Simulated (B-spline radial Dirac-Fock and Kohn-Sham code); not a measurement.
**The L2-M45M45 Auger spectrum of Fm⁶⁵⁺**

System: fermium as Fm⁶⁵⁺ in the configuration [Ar] 3d10 4s2 4p5.

Method: relaxed Dirac-Fock hole states (ΔSCF) with Breit and QED corrections and a finite nucleus. Computed with a radial B-spline solver. The two-hole levels come from diagonalising the Coulomb interaction among the jj configurations; intensities are independent-particle Coulomb rates. Kinetic energies are from the vacuum level. Correlation and solid-state effects are left out. Open outer shells are spectators and are not coupled to the holes.

| kinetic energy (eV) | J | leading jj holes (weight) | leading LS term (weight) | intensity (%) |
| --- | --- | --- | --- | --- |
| 13179.7 | 0 | M4M4 (1.00) | ³P0 (0.56) | 1.7 |
| 13214.6 | 2 | M4M4 (1.00) | ³F2 (0.65) | 17.9 |
| 13477.9 | 4 | M4M5 (1.00) | ¹G4 (0.83) | 67.4 |
| 13479.1 | 1 | M4M5 (1.00) | ³P1 (1.00) | 1.0 |
| 13485.7 | 2 | M4M5 (1.00) | ³P2 (0.51) | 1.3 |
| 13500.1 | 3 | M4M5 (1.00) | ³F3 (1.00) | 8.3 |
| 13730.1 | 0 | M5M5 (1.00) | ¹S0 (0.56) | 0.1 |
| 13760.3 | 2 | M5M5 (1.00) | ¹D2 (0.48) | 1.5 |
| 13772.7 | 4 | M5M5 (1.00) | ³F4 (0.83) | 0.7 |

The strongest line, by its leading LS label ¹G4, lies at 13477.9 eV. The mean weight of the leading component is 1.00 in jj and 0.71 in LS coupling, so jj labels describe these levels better.
